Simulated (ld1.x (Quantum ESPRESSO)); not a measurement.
What one change does to a pseudopotential (polonium (Po), TM)

* Element: Po (Z = 84)
* Generator: ld1.x (Quantum ESPRESSO) 7.5
* Type: norm-conserving Troullier–Martins (Kleinman–Bylander form)
* Functional: PBEsol
* Relativity: scalar-relativistic
* Frozen core: [Xe] 4f14
* Valence charge: 16
* Reference configuration: 5d10 6s2 6p4
* Partial waves: 6s (bound): rc 1.55 bohr; 6p (bound): rc 2.45 bohr; 5d (bound): rc 1.55 bohr
* Local potential: the d channel
* Core correction: none

All-electron outer shells of the reference configuration (PBEsol, scalar-relativistic, ld1.x):

| shell | level (eV) | outermost node (bohr) | outermost maximum (bohr) |
| --- | --- | --- | --- |
| 5s | -171.91 | 0.43 | 0.76 |
| 5p | -106.14 | 0.47 | 0.83 |
| 5d | -33.20 | 0.50 | 0.99 |
| 6s | -16.97 | 0.96 | 1.79 |
| 6p | -5.65 | 1.11 | 2.30 |

Change: wave 6s (bound): rc 1.55 bohr becomes 6s (bound): rc 2.04 bohr.

Cutoffs: the cutoffs (Ry, on a coarse ladder) from which the occupation-weighted sum of valence levels, in a spherical-Bessel basis at the reference potential, stays within 10 and 1 mRy of its value at 400 Ry; they do not see the model core or the augmentation charge, which bear on the density cutoff. Errors are all-electron minus pseudo energies relative to the spin-unpolarised reference configuration.

Predict the effect on cutoff, ghosts and configuration errors.

The potential gets softer (70 Ry and 110 Ry → 60 Ry and 100 Ry); both files keep a bound ghost (p, s); the number of tests that count goes from 6 to 5; of the 5 tests that both files solve, the error grows in 0 and shrinks in 1 by more than 15 % and 0.3 meV (median size 16.8 → 16.3 meV). A larger radius leaves more room for a smooth pseudo-wave, so fewer plane waves are needed.

```csv
quantity,base,changed
"cutoff, loose",70 Ry,60 Ry
"cutoff, tight",110 Ry,100 Ry
loose cutoff by channel (10 mRy a level),"s 30 Ry, p 25 Ry, d 50 Ry","s 21 Ry, p 25 Ry, d 50 Ry"
bound ghosts,"s, p","s, p"
"tests counted (converged, no solver errors)",6 of 7,5 of 7
"error for 5d10 6s2 6p3, meV [ΔE 9.25 eV]",-6.4,-6.3
"error for 5d10 6s2 6p2, meV [ΔE 26.30 eV]",-21,-20
"error for 5d10 6s1 6p4, meV [ΔE 21.44 eV]",-17,-16
"error for 5d10 6s2 6p4.3, meV [ΔE -1.39 eV]",+0.4,+0.4
"error for 5d10 6s2 6p0, meV [ΔE 86.48 eV]",-49,-41
s: phases at 2.65 bohr within 0.05 rad from the reference energy up to (Ry; the scan ends near 5),2.2,2.0
p: phases at 2.65 bohr within 0.05 rad from the reference energy up to (Ry; the scan ends near 5),4.2,4.2
d: phases at 2.65 bohr within 0.05 rad from the reference energy up to (Ry; the scan ends near 5),to the end of the scan,to the end of the scan
```

Base: Tests not counted: 5d9 6s2 6p4 (solver errors, printed error -160 eV). These tests converged, but a pseudo level misses the all-electron one widely, so the file describes the atom poorly there or has found another state: 5d10 6s2 6p1: 5d by 11.1 eV (a node warning on the way). ld1.x printed “convergence not achieved” for 6 of the counted tests; their residual had stalled under 1e-8, short of the target of 1e-14. Changed file: Tests not counted: 5d10 6s2 6p1 (an occupied level unbound or not found, printed error -4.6 eV); 5d9 6s2 6p4 (solver errors, printed error -160 eV). ld1.x printed “convergence not achieved” for 5 of the counted tests; their residual had stalled under 1e-8, short of the target of 1e-14. A true bound ghost makes a file unfit for plane-wave use even where its test errors are small: the radial tests pick states by their node count and pass the ghost by. Where a test does run into it, the solver fails or the error is huge.

The phases are scanned on a grid, which can step over a narrow ghost, so a range of agreement may be shorter than given.

Of two timed runs behind this, the shorter took 3.6 s of wall time and the longer 6.5 s, on one thread (processor not recorded).
